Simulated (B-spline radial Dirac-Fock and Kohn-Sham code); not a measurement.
# Form factor and incoherent scattering function of Rn⁸⁴⁺

System: radon as Rn⁸⁴⁺, 1s2.

The computed values come from a radial B-spline solver: configuration-average Dirac-Fock orbitals. f₀ is the Fourier transform of the spherical electron density, S the Waller-Hartree incoherent function, and s = sin θ/λ.

```csv
s (Å⁻¹),f₀,S
0,2.000,0.000
0.05,2.000,0.000
0.1,2.000,0.000
0.15,2.000,0.000
0.2,2.000,0.000
0.25,2.000,0.001
0.3,2.000,0.001
0.35,1.999,0.001
0.4,1.999,0.001
0.45,1.999,0.002
0.5,1.999,0.002
0.6,1.998,0.003
0.7,1.998,0.004
0.8,1.997,0.006
0.9,1.996,0.007
1,1.995,0.009
1.1,1.994,0.011
1.2,1.993,0.013
1.4,1.991,0.018
1.6,1.988,0.023
1.8,1.985,0.029
2,1.982,0.036
2.5,1.972,0.056
3,1.959,0.080
3.5,1.945,0.108
4,1.929,0.140
5,1.890,0.213
6,1.845,0.297
```

f₀ starts at the number of electrons, 2. The sum of ⟨r²⟩ over the electrons is 0.0006231 bohr².
